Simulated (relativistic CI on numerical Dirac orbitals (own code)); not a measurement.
**One change at a time: Db XXXVI**

Base calculation: Dirac-Coulomb-Breit CI, orbitals from a KLI potential per configuration, model QED, unscaled Slater integrals.

Configurations in the expansion (outside the closed core [Kr] 4d10 4f14): 5s2 5p6 5d2, 5s2 5p6 5d 5f, 5s2 5p5 5d3, 5s2 5p6 5d 5g, 5s2 5p6 5d 6s, 5s2 5p5 5d2 5f, 5s 5p6 5d3, 5s2 5p6 5f 6s, 5s2 5p6 5d 6p, 5s2 5p5 5d2 5g, 5s 5p6 5d2 5f, 5s2 5p6 5f2, 5s2 5p5 5f3, 5s2 5p6 6s2, 5s2 5p5 5f 6s2. Double excitations out of closed p, d and f shells are left out; levels of such configurations are missing from the list, as are those of other unlisted configurations, and high levels can miss mixing partners. These lack a partner that the ground configuration has and come out too high: 5s2 5p5 5d2 5g, 5s 5p6 5d2 5f.

The lowest level and the first level of each name with at least 55 % of one term (blank where a level has no safe partner in the second run):

| Level | Base (cm⁻¹) | Shift (cm⁻¹) |
| --- | --- | --- |
| 5s2 5p6 5d2 3F_2 | 0 | 0 |
| 5s2 5p6 5d2 3P_0 | 54486 | +817 |
| 5s2 5p6 5d2 3F_3 | 211339 | -46 |
| 5s2 5p6 5d2 3P_1 | 243648 | +1532 |
| 5s2 5p6 5d2 1G_4 | 244906 | +1619 |
| 5s2 5p6 5d2 3F_4 | 442291 | +824 |
| 5s2 5p6 5d2 1S_0 | 521713 | -2097 |
| 5s2 5p5 5d3 3P°_1 | 1599569 | -16381 |
| 5s2 5p5 5d3 3I°_7 | 1605052 | -13249 |
| 5s2 5p6 5d 5f 3H°_4 | 1650859 | -11910 |

At this charge energies of transitions that change n are usually good to better than 1 %, and those within a shell (Δn = 0) to a few per cent. Terms inside the open d or f shell come out 10 to 20 % too wide with unscaled integrals.

(1) One thing was changed in a second run, which moved the levels as shown. Which?
A. only the first 3 configurations
B. Breit term removed
C. QED terms removed

Answers

(1) A. Only the first 3 configurations. With fewer configurations the levels that remain lose their mixing partners.

LS names give the leading component of a level, which can be under half, so a name can repeat, a term be missing and a line seem to break the LS rules.

Timing: of two timed runs behind this, the shorter took 0.23 s of wall time and the longer 1.3 s, on one thread of Intel Xeon 6975P-C (Granite Rapids). The hosts were shared with other jobs, which can slow a run.
